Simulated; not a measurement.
```yaml
crystal:
  periodic: [false, false, false]
  atoms:
    - {symbol: Cu, position_ang: [-0.005821, 0.005405, -1.227389]}
    - {symbol: C, position_ang: [-0.392000, 0.569084, 0.683597]}
    - {symbol: C, position_ang: [0.397911, -0.574306, 0.674907]}
    - {symbol: H, position_ang: [0.054378, 1.571192, 0.805042]}
    - {symbol: H, position_ang: [-1.486937, 0.506347, 0.807677]}
    - {symbol: H, position_ang: [-0.047324, -1.577469, 0.791778]}
    - {symbol: H, position_ang: [1.493981, -0.512634, 0.789171]}
    - {symbol: Cl, position_ang: [-0.014187, 0.012371, -3.324773]}
basis:
  gaussian: {orbitals: 6-31G}
hamiltonian: {xc: {name: B3LYP}, dispersion: d3bjatm}
scf: {lower_state_search: off}
```

```sh
$ dft run in.yaml --threads 4 --pin off --events-out ev --progress --plain --max-ram 3916MiB
```

Output, abridged:

```
Functional definition: B3LYP
808 factors; integrals over basis functions are off by at most 2.1e-4 eV
mean field evaluation 1: about -59292.2453 eV, gradient 4.3e1 eV
mean field evaluation 2: about -59284.4143 eV, gradient 1.0e2 eV
mean field evaluation 4: about -59296.2626 eV, gradient 5.7e0 eV
mean field evaluation 8: about -59296.4501 eV, gradient 3.8e-1 eV
mean field evaluation 16: about -59296.4504 eV, gradient 2.5e-5 eV
mean field -59296.45038398 eV, -2179.1043590336 hartree, gradient 3.1e-6 eV, S^2 0.000000; 0 other end points of the search recorded, 0 dependent functions left out
reference -59296.45063868 eV, -2179.1043683938 hartree; 31, 31 occupied and 37, 37 virtual orbitals, 808 factors
Total energy: -59296.74242178 eV, -2179.1150912248 hartree
Checks for a lower state left out: stability, starts, cluster_reference, orbital_swaps, neighbouring_geometries, increment
```

Run time 0.6 s (4 threads of Arm Neoverse V2 on a shared host).

The 6-31G sets use Cartesian d functions. B3LYP takes the VWN-RPA correlation.
